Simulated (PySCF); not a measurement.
A side-by-side comparison of computed properties.

First species: C4H11NOSi2.
Atom-mapped SMILES: `[CH:1]#[C:2][SiH2:3][O:4][Si@@H:5]([CH3:6])[NH:7][CH3:8]` (hydrogens: H9 on C1; H10, H11 on Si3; H12 on Si5; H13, H14, H15 on C6; H16 on N7; H17, H18, H19 on C8)

Second species: C7H13NSi.
SMILES: `C=C([SiH2]/N=C\C)C1CC1`

Levels: PBE0/pcSseg-1 for dipole moment, HOMO energy, LUMO energy and HOMO–LUMO gap; GFN2-xTB for rotational constant A and rotational constant C. Geometries: GFN2-xTB. All species are isolated and taken at one optimised geometry, non-relativistic unless stated; the electronic structure was computed with PySCF and density fitting.

Dipoles, sizes and rotational constants follow the conformer. The torsions of the flexible species, by atom-mapped SMILES:
- `[CH:1]#[C:2][SiH2:3][O:4][Si@@H:5]([CH3:6])[NH:7][CH3:8]`: C2–Si3–O4–Si5 52°, Si3–O4–Si5–C6 -37°, O4–Si5–N7–C8 50°
- `[CH2:1]=[C:2]([SiH2:3]/[N:4]=[CH:5]\[CH3:6])[CH:7]1[CH2:8][CH2:9]1`: C1–C2–Si3–N4 -22°, C2–Si3–N4–C5 116°, C1–C2–C7–C8 136°

**Question.** Which has the higher HOMO–LUMO gap?

**Answer.** The first: 6.44 eV against 6.28 eV, a difference of 0.16 eV.

**Question.** Which of the two has the higher LUMO energy, and by how much?

**Answer.** The first: -0.27 eV against -0.43 eV, a difference of 0.16 eV.

**Question.** Which has the higher rotational constant C?

**Answer.** The first: 0.673 GHz against 0.630 GHz, a difference of 0.043 GHz.

**Question.** Which of the two has the higher dipole moment, and by how much?

**Answer.** The second: 1.67 D against 1.38 D, a difference of 0.29 D.

**Question.** Which has the higher rotational constant A?

**Answer.** The second: 3.204 GHz against 2.226 GHz, a difference of 0.978 GHz.

On the first: A dipole of 1.38 D is allowed in C1, and pure rotational transitions are dipole-allowed. The dipole matches unit charges of opposite sign 0.29 Å apart (1 e·Å = 4.8032 D).

On the second: In atomic units the dipole is 0.66 e·bohr (1 au = 2.5417 D). A dipole of 1.67 D is allowed in C1, and pure rotational transitions are dipole-allowed.

Time and hardware: of two timed runs behind this (PBE0/pcSseg-1 NMR shielding; inputs of 19 to 22 atoms), the shorter needed 90 s of wall time and the longer 2.4 min, on one thread of Arm Neoverse N1 or Intel Xeon at 2.5 GHz. The hosts were shared, so the times are rough.
